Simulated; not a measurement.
Reactions of C₂H₇BFN, SMILES `CBNCF`.

Calculated with an electronic-structure code (gas phase, PBE0-D4/def2-TZVP geometries, no zero-point term in ΔE). CBS: MP2 limit from def2 TZ/QZ plus the TZ coupled-cluster correction, frozen cores. This one scheme is used for every species. Each species was taken in one conformer, which may not be the lowest.

```
                                                   reaction  CCSD(T)/CBS(def2) (kcal/mol)
                `CBNCF` + `NC[SiH3]` → `CBNC[SiH3]` + `NCF`                          -3.6
              `CBNCF` + `COB[SiH3]` → `CBBOC` + `FCN[SiH3]`                             ?
                    `CBNCF` + `C=CCCO` → `CBCCO` + `C=CNCF`                             ?
       `CBNCF` + `CO[CH2][AlH2]` → `CBCOC` + `FC[NH][AlH2]`                           3.2
          `CBNCF` + `OC(F)[SiH3]` → `CBC(O)F` + `FCN[SiH3]`                          18.6
                      `CBNCF` + `N=CF` → `F/C=N\CF` + `CBN`                           2.6
`CBNCF` + `C[SiH2]C[SiH2]Cl` → `CBC[SiH2]C` + `FCN[SiH2]Cl`                             ?
                          `CBNCF` + `NCS` → `CBSCN` + `NCF`                           4.4
                            `CBNCF` + `BF` → `CBBF` + `NCF`                          38.6
                              `CBNCF` + PH₃ → `CBP` + `NCF`                          25.5
```

Q: Fill in the missing values. (Best estimate.)

A: Computed: `CBNCF` + `COB[SiH3]` → `CBBOC` + `FCN[SiH3]`: +25.2 kcal/mol; `CBNCF` + `C=CCCO` → `CBCCO` + `C=CNCF`: +34.6 kcal/mol; `CBNCF` + `C[SiH2]C[SiH2]Cl` → `CBC[SiH2]C` + `FCN[SiH2]Cl`: +17.2 kcal/mol.

Largest T1 diagnostic: 0.015, for `CBP`.

Wall times of runs on species here (4 to 16 atoms): PBE0-D4/def2-TZVP relaxation (27 runs), 1.9 to 70 s each on 2 to 4 threads, plus one NVIDIA H100 GPU for one of the runs; PBE0-D4/def2-TZVP vibrational analysis (18 runs), 2.1 s to 3.2 min each on 2 to 4 threads. They ran on various AMD EPYC, Arm Neoverse and Intel Xeon processors (where recorded). Some hosts and some GPUs were shared, so the times are rough. The program was a development build.
